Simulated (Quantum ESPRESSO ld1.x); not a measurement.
These are the eigenvalues of the occupied orbitals of an atom or ion with whole-number occupations (eV). Calculated with ld1.x of Quantum ESPRESSO 7.5: scalar-relativistic Kohn-Sham, revPBE, spin-unpolarised, spherical densities, point nucleus.

| orbital | eigenvalue |
|---|---|
| 1s | -110066 |
| 2s | -20409.9 |
| 2p | -17069.7 |
| 3s | -5115.39 |
| 3p | -4183.29 |
| 3d | -3350.01 |
| 4s | -1286.24 |
| 4p | -981.651 |
| 4d | -666.629 |
| 4f | -329.364 |
| 5s | -283.237 |
| 5p | -190.547 |
| 5d | -90.8754 |
| 6s | -45.8391 |
| 6p | -23.2996 |
| 7s | -4.3663 |
| 6d | -3.0484 |

Which element is it, and in what charge state? The configuration may be excited.

Answer. Z = 90, thorium, charge 0: Th in [Rn] 6d2 7s2. The list shows which subshells hold electrons but not how many an open one holds; the 1s level, -4044.9 hartree, gives Z - s = 89.9 by -(Z - s)^2/2, which with screening and relativity narrows Z to a few neighbours, and the depths of the outer levels then fix element, charge and occupations together.

Cost: the calculation behind this needed 0.98 s on one thread (processor not recorded).
